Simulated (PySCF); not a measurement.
Ga(H)(OH)(OMe) (CH5GaO2), SMILES C[O][GaH][OH]. Atoms are numbered in the order given.

```xyz
9

Ga    -0.3708     0.5687     0.0000
H     -1.6266     1.4927     0.0000
O      1.3670     1.0594     0.0000
H      1.4752     2.0278     0.0000
O     -0.5836    -1.2117     0.0000
C      0.4990    -2.1233     0.0000
H      0.4441    -2.7814     0.8971
H      0.4441    -2.7814    -0.8971
H      1.4973    -1.6303     0.0000
```
Charge 0, spin multiplicity 1.

Coordinates come from a PBE-D3(BJ)/def2-SVP optimisation. One conformer was computed; it need not be the lowest.

Calculation: r2SCAN/def2-TZVP in PySCF.

Atomic charges (e):

```csv
atom,Mulliken,IAO,Löwdin,meta-Löwdin
Ga1,0.53,0.93,0.20,0.79
H2,-0.04,-0.13,-0.08,-0.06
O3,-0.56,-0.76,-0.22,-0.71
H4,0.31,0.36,0.17,0.34
O5,-0.41,-0.60,-0.02,-0.56
C6,-0.14,-0.19,-0.37,-0.11
H7,0.10,0.13,0.10,0.11
H8,0.10,0.13,0.10,0.11
H9,0.12,0.13,0.11,0.10
```
